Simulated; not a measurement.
Reaction (ligand exchange at the Si–C bond): `C/N=C\[SiH3]` + `[F][AlH][SH]` → `[F][AlH][S][SiH3]` + `C=NC`

Computed with an electronic-structure code on PBE0-D4/def2-TZVP structures; ΔE is electronic, products minus reactants. CCSD(T)/CBS adds triple-zeta CCSD(T) − MP2 to the extrapolated MP2 energy (def2 sets, frozen cores). This one scheme is used for every species. Functionals use def2-TZVPP. Each species was taken in one conformer, which may not be the lowest.

```tsv
level	ΔE (kJ/mol)
r2SCANh	-79.7
CAM-B3LYP	-75.4
HF/def2-SVP	-82.1
SCS-MP2/def2-TZVPP	-80.7
```

Question: What does CCSD(T)/CBS give? (Best estimate.)

Answer: the program gave: -79.9 kJ/mol. The listed levels differ from it by 0.2, 4.5, -2.2, -0.8 kJ/mol.

Largest T1 diagnostic among the species: 0.012.

Leaving LDA and LC-ωPBE aside and taking each functional with its dispersion term where it has one, the values, not all of them listed here, spread over 12.2 kJ/mol, from PBE-QIDH to BLYP-D4. LDA lies +4.8 kJ/mol from PBE without D4. At CCSD(T), def2-SVP lies +7.1 kJ/mol from the extrapolated value and def2-TZVPP +3.1 kJ/mol.

CCSD(T)/CBS has its own doubt, a few kJ/mol and more with outer-core shells, so smaller differences from it don't rank the levels.

Wall times of runs on species here (5 to 11 atoms): CCSD(T)/def2-SVP single point (4 runs), 0.5 to 4.7 s each; PBE0-D4/def2-TZVP vibrational analysis (4 runs), 23 s to 3.1 min each. They ran on 2 threads of Arm Neoverse V1 (where recorded). Some hosts were shared with other jobs. The program was a development build.
